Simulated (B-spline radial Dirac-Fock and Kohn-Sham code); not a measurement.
**Core-hole lifetimes of I⁴⁺**

System: iodine as I⁴⁺, configuration [Kr] 4d10 5s2 5p1, inside a Watson sphere of charge -4 and radius 1.8 Å (a model of the Madelung potential; inside it an electron's potential energy is raised by 32.0 eV).

The computed values come from a radial finite-basis atomic code: a relativistic independent-particle model: LDA orbitals of the hole state, radiative multipoles to third order, Auger rates from the Coulomb interaction with a continuum orbital, Dirac-Fock energies.

Partial widths are in eV. Coster-Kronig decay leaves a hole in the same principal shell; its rates are the weakest part of the model, often 1.5 to 2.5 times too large and more for N holes. Holes without an open Auger channel, or with an unreliable SCF state, are not listed.

| hole | radiative | Auger | Coster-Kronig | total | fluorescence yield | lifetime (fs) |
| --- | --- | --- | --- | --- | --- | --- |
| 1s | 9.16 | 1.22 | 0 | 10.4 | 0.883 | 0.0634 |
| 2s | 0.150 | 1.46 | 1.74 | 3.35 | 0.0448 | 0.196 |
| 2p1/2 | 0.252 | 2.20 | 0.509 | 2.96 | 0.0849 | 0.222 |
| 2p3/2 | 0.238 | 2.49 | 0 | 2.73 | 0.0875 | 0.241 |
| 3s | 0.00371 | 0.460 | 10.9 | 11.4 | 0.000326 | 0.0578 |
| 3p1/2 | 0.00399 | 0.491 | 4.18 | 4.67 | 0.000855 | 0.141 |
| 3p3/2 | 0.00394 | 0.516 | 4.84 | 5.36 | 0.000736 | 0.123 |
| 3d3/2 | 0.000238 | 0.606 | 0 | 0.606 | ? | ? |
| 3d5/2 | 0.000204 | 0.617 | 0 | 0.617 | 0.000331 | 1.07 |
| 4s | 9.01e-05 | 0.0265 | 3.51 | 3.54 | 2.55e-05 | 0.186 |
| 4p1/2 | 0.000290 | 0.00623 | 10.6 | 10.6 | 2.73e-05 | 0.0621 |
| 4p3/2 | 0.000238 | 0.00556 | 0.997 | 1.00 | 0.000237 | 0.656 |
| 4d3/2 | 1.64e-06 | 0.0282 | 0 | 0.0282 | 5.81e-05 | 23.4 |
| 4d5/2 | 1.49e-06 | 0.00224 | 0 | 0.00224 | 0.000667 | 294 |

Problem. What are the fluorescence yield and the lifetime of the 3d3/2 hole?

Solution. The yield is the radiative width over the total, 0.000392, and the lifetime is ħ/Γ = 1.09 fs.
